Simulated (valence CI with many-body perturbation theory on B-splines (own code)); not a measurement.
# Ladder of approximations for Ac⁷⁴⁺

Calculated by configuration interaction combined with many-body perturbation theory (CI+MBPT): five valence electrons over a frozen Dirac-Fock core [Ne], a basis of 9 s, 9 p, 8 d, 6 f, 3 g, 1 h functions for each j, with the one-electron correlation potential Σ1 (screened to all orders), the two-electron term Σ2, the three-electron term Σ3, Breit, model QED; selected single and double excitations, second order for the rest (own B-spline code, finite nucleus).

No measured spectrum was set against this ion. As an estimate, large intervals hold to a few tenths of a per cent, small ones and those within an open d or f shell to about a per cent. Among the levels kept, up to 620 cm⁻¹ of a level comes from second order outside the variational space, and about a tenth of that is noise between levels of different J, which matters for small intervals.

Each rung adds one term. CI alone is the Dirac-Coulomb CI over the frozen core; QED comes last and gives the full result, which names the levels. Energies are above (3s^2 3p1/2^2 3p3/2) J=3/2 on the same rung, in × 10³ cm⁻¹.

Levels are named by their leading jj configuration (3d3/2^4 stands for four electrons in 3d with j = 3/2), which in mixed levels can hold well under half, so a name can repeat and another be missing. Letters in brackets count levels of one name in rising energy.

```tsv
Level	CI alone
(3s^2 3p1/2^2 3d3/2) J=3/2	2383.4
(3s^2 3p1/2^2 3d5/2) J=5/2	4100.3
(3s^2 3p1/2 3p3/2^2) J=3/2	6997.2
(3s^2 3p1/2 3p3/2^2) J=5/2	7120.7
(3s^2 3p1/2 3p3/2^2) J=1/2	7268.9
(3s 3p1/2^2 3p3/2^2) J=5/2	8931.0
(3s 3p1/2^2 3p3/2^2) J=3/2	9194.3
(3s 3p1/2^2 3p3/2^2) J=1/2	9238.0
(3s^2 3p1/2 3p3/2 3d3/2) J=5/2 [a]	9354.6
(3s^2 3p1/2 3p3/2 3d3/2) J=1/2 [a]	9383.4
(3s^2 3p1/2 3p3/2 3d3/2) J=3/2 [a]	9401.6
(3s^2 3p1/2 3p3/2 3d3/2) J=7/2	9485.8
(3s^2 3p1/2 3p3/2 3d3/2) J=5/2 [b]	9797.0
(3s^2 3p1/2 3p3/2 3d3/2) J=1/2 [b]	9917.7
(3s^2 3p1/2 3p3/2 3d3/2) J=3/2 [b]	9951.3
(3s^2 3p1/2 3p3/2 3d5/2) J=7/2 [a]	10918
```

Problem. What do these energies become with core correlation, Breit and QED?

Solution. (3s^2 3p1/2^2 3d3/2) J=3/2 2353.1 (-30.32); (3s^2 3p1/2^2 3d5/2) J=5/2 4036.0 (-64.26); (3s^2 3p1/2 3p3/2^2) J=3/2 6927.2 (-70.06); (3s^2 3p1/2 3p3/2^2) J=5/2 7040.7 (-79.97); (3s^2 3p1/2 3p3/2^2) J=1/2 7200.5 (-68.43); (3s 3p1/2^2 3p3/2^2) J=5/2 8843.2 (-87.78); (3s 3p1/2^2 3p3/2^2) J=3/2 9104.9 (-89.43); (3s 3p1/2^2 3p3/2^2) J=1/2 9157.5 (-80.56); (3s^2 3p1/2 3p3/2 3d3/2) J=5/2 [a] 9244.3 (-110.27); (3s^2 3p1/2 3p3/2 3d3/2) J=1/2 [a] 9284.8 (-98.62); (3s^2 3p1/2 3p3/2 3d3/2) J=3/2 [a] 9297.3 (-104.26); (3s^2 3p1/2 3p3/2 3d3/2) J=7/2 9365.4 (-120.43); (3s^2 3p1/2 3p3/2 3d3/2) J=5/2 [b] 9685.1 (-111.91); (3s^2 3p1/2 3p3/2 3d3/2) J=1/2 [b] 9815.0 (-102.69); (3s^2 3p1/2 3p3/2 3d3/2) J=3/2 [b] 9843.9 (-107.48); (3s^2 3p1/2 3p3/2 3d5/2) J=7/2 [a] 10786 (-131.82).

Problem. How does the ionisation energy move along the ladder, and which term matters most?

Solution. CI alone 9455.6, + Σ1 9456.6, + Σ2 9456.8, + Σ3 9456.3, + Breit 9446.8, + QED 9445.1 eV. The largest step is Breit, -9.5 eV. NIST lists 9440 ± 90 eV (theoretical).

Time and hardware: the calculation behind this took 2.8 min of wall time on one thread of Intel Xeon Platinum 8488C (Sapphire Rapids). The host was shared with other jobs, which can slow a run.
